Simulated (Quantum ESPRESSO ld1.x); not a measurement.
The numbers below are computed, except where a source is named.
Numerical settings for the uranium ion U2+, [Rn] 5f4. Code: ld1.x of Quantum ESPRESSO 7.5. Model: Dirac Kohn-Sham, PBE, spin-unpolarised, spherical densities, point nucleus; open shells are shared between the two j in proportion to 2j + 1. With the defaults (dx = 0.008, xmin = -8.0, rmax = 100, beta = 0.2, tr2 = 1e-14) the mesh has 2141 points, the cycle takes 30 iterations, E = -28082.226663 hartree and the 5f7/2 eigenvalue is -0.4746 hartree. The mesh is r = exp(xmin + i dx)/Z up to rmax; beta is the mixing and tr2 the threshold. One setting is changed at a time.

\begin{tabular}{lrrrr}
change & mesh points & iterations & change of E (mhartree) & change of e(5f7/2) (mhartree) \\ \hline
dx = 0.0125 & 1371 & 30 & -4.820 & 0.0 \\
dx = 0.04 & 429 & 30 & -81.305 & -0.1 \\
xmin = -6 & 1891 & 28 & -16.132 & 0.0 \\
xmin = -9 & 2267 & 33 & +0.103 & 0.0 \\
rmax = 150 & 2193 & 30 & 0.000 & 0.0 \\
rmax = 15 & 1905 & 30 & -0.001 & 0.0 \\
beta = 1 & 2141 & 15 & -0.004 & 0.0 \\
beta = 0.05 & 2141 & 201 & not converged & - \\
tr2 = 1e-06 & 2141 & 16 & +17.985 & -0.1 \\
tr2 = 0.0001 & 2141 & 10 & -164.490 & -1.9 \\
\end{tabular}

Time and hardware: 11 timed runs behind this (1 unconverged or failed) lasted 1.1 to 2.9 s of wall time each (median 1.6 s), on one thread (processor not recorded).
